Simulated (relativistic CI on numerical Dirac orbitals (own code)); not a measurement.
**One change at a time: Bk LII**

Base calculation: Dirac-Coulomb-Breit CI, KLI orbitals optimised for each configuration, model QED, unscaled Slater integrals.

Configurations in the expansion (outside the closed core [Ar] 3d10): 4s2 4p6 4d10, 4s2 4p6 4d9 4f, 4s2 4p5 4d10 4f, 4s 4p6 4d10 4f, 4s2 4p6 4d9 5s, 4s2 4p6 4d9 5p, 4s2 4p6 4d9 5d, 4s2 4p5 4d10 5s, 4p6 4d10 4f2, 4p6 4d9 4f3, 4p5 4d10 4f3, 4p6 4d9 4f2 5s, 4p6 4d9 4f2 5p, 4p6 4d9 4f2 5d. Double excitations out of closed p, d and f shells are left out; levels of such configurations are missing from the list, as are those of other unlisted configurations, and high levels can miss mixing partners. These lack a partner that the ground configuration has and come out too high: 4s2 4p5 4d10 5s.

Variants: (1) configuration mixing switched off. Shifts of the energy above 4s2 4p6 4d10 1S_0, in eV, for the lowest level and the first level of each name with at least 55 % of one term (blank where a level changes its place among those of its configuration and J or its character, or is not in the variant):

```
               Level     Base    Δ(1)
   4s2 4p6 4d10 1S_0    0.000   0.000
4s2 4p6 4d9 4f 3P°_0  302.805  -0.084
4s2 4p6 4d9 4f 3P°_1  307.909  -0.085
4s2 4p6 4d9 4f 3F°_3  318.704  -0.025
4s2 4p6 4d9 4f 3H°_6  331.463  -0.087
4s2 4p6 4d9 4f 3F°_4  339.091  -0.013
4s2 4p6 4d9 4f 3G°_5  341.700  -0.087
4s2 4p6 4d9 4f 3D°_1  353.503  -0.081
4s2 4p6 4d9 4f 3H°_4  383.125  -0.086
4s2 4p6 4d9 4f 3G°_3  394.083  -0.082
4s2 4p6 4d9 4f 1P°_1  435.691  -0.028
4s2 4p5 4d10 4f 3D_1  666.820  -0.082
4s2 4p5 4d10 4f 3G_4  673.714  -0.077
4s2 4p5 4d10 4f 3D_2  674.296  -0.083
```

At this charge energies of transitions that change n are usually good to better than 1 %, and those within a shell (Δn = 0) to a few per cent.

Ionisation energy from the two ground configurations alone: base 3080.76 eV. The NIST ASD value (theoretical) is 3080 eV.

LS names give the leading component of a level, which can be under half, so a name can repeat, a term be missing and a line seem to break the LS rules.

Run times: of two timed runs behind this, the shorter took 1.6 s of wall time and the longer 1.7 s, on one thread of Intel Xeon 6975P-C (Granite Rapids). The hosts were shared, so the times are rough.
